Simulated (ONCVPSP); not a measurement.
**Hardness and transferability of assorted potentials**

Generated with ld1.x 7.5 (TM, RRKJ, ultrasoft, PAW), atompaw 4.2 or ONCVPSP 4.0.1. The cutoff is in Ry: for ld1.x and atompaw files where the sum of valence levels is converged to 10 mRy in a Bessel basis, for ONCV files where the hardest occupied wave has 1 mHa per electron of residual kinetic energy. The error is the largest all-electron minus pseudo excitation energy over each file’s own test configurations (ionisations up to +4, promotions, holes and added fractions of an electron), all of which were solved. The labels leave out finer settings (local radius, basis sizes, second energies), which also bear on the numbers. Spin-polarised tests are not counted. The rows are a selection from randomly drawn settings: files with unsolved tests, undetermined cutoffs or missed reference levels are left out.

A true bound ghost makes a file unfit for plane-wave use even where its test errors are small: the radial tests pick states by their node count and pass the ghost by.

| element | potential | cutoff (Ry) | largest error (meV) | bound ghosts |
| --- | --- | --- | --- | --- |
| Sc | ONCV, LDA (Perdew-Wang 92), scalar-relativistic, rc 2.10/2.55/2.65 (spd), local smoothed, core correction no, reference 3d1, qcut 2.7/2.7/5.7, projectors 3/2/1 | 26 | +528 | s |
| Cr | ONCV, PBEsol, scalar-relativistic, rc 1.40/1.25/2.05 (spd), local smoothed, core correction no, reference 3s2 3p6 3d4, qcut 9.9/13.5/8.5, projectors 2/2/3 | 95 | +171 | none |
| Sn | ONCV, PBE, scalar-relativistic, rc 1.25/1.50/1.25 (spd), local d, core correction yes, reference 4s2 4p6 4d10 5s2 5p1, qcut 11.5/10.1/13.4, projectors 2/2/0 | 96 | -9.3 | none |
| Te | ONCV, LDA (Perdew-Wang 92), scalar-relativistic, rc 1.65/1.80/1.05 (spd), local smoothed, core correction yes, reference 4d10 5s2 5p2, qcut 3.3/4.3/8.1, projectors 3/3/2 | 317 | +10 | s, p |
| Hf | ONCV, PBEsol, scalar-relativistic, rc 2.10/1.80/2.15 (spd), local smoothed, core correction yes, reference 5s2 5p6 5d2 6s1 6p1, qcut 6.6/9.6/4.1, projectors 2/2/1 | 52 | +4.4 | none |
| Os | ONCV, PBEsol, scalar-relativistic, rc 1.85/1.60/1.60 (spd), local d, core correction yes, reference 5s2 5p6 5d6 6s1, qcut 7.4/10.4/9.3, projectors 3/1/0 | 63 | -14 | p |
| U | ONCV, PBE, scalar-relativistic, rc 2.45/3.15/4.00/1.80 (spdf), local f, core correction yes, reference 5f2.5 6s2 6p6 6d1.5 7s2, qcut 4.7/4.3/3.3/9.1, projectors 3/3/2/0 | 68 | -36 | s |

Question: Fill in the row for Pu: ONCV, PBE, scalar-relativistic, rc 2.50/1.85/3.10/1.05 (spdf), local smoothed, core correction yes, reference 5f5 6s2 6p6 6d1 7s2, qcut 3.8/5.1/3.5/10.5, projectors 2/1/2/2.

Answer: cutoff 332 Ry, largest error -106 meV, bound ghosts: s, p, d.

Question: Fill in the row for Co: ONCV, PBEsol, scalar-relativistic, rc 1.95/2.30/1.15 (spd), local smoothed, core correction no, reference 3d7 4s1 4p1, qcut 3.2/4.3/11.9, projectors 2/2/2.

Answer: cutoff 125 Ry, largest error -154 meV, bound ghosts: s.

Timing: 9 timed runs behind this took 4.4 to 25 s of wall time each (median 12 s), on one thread (processor not recorded).
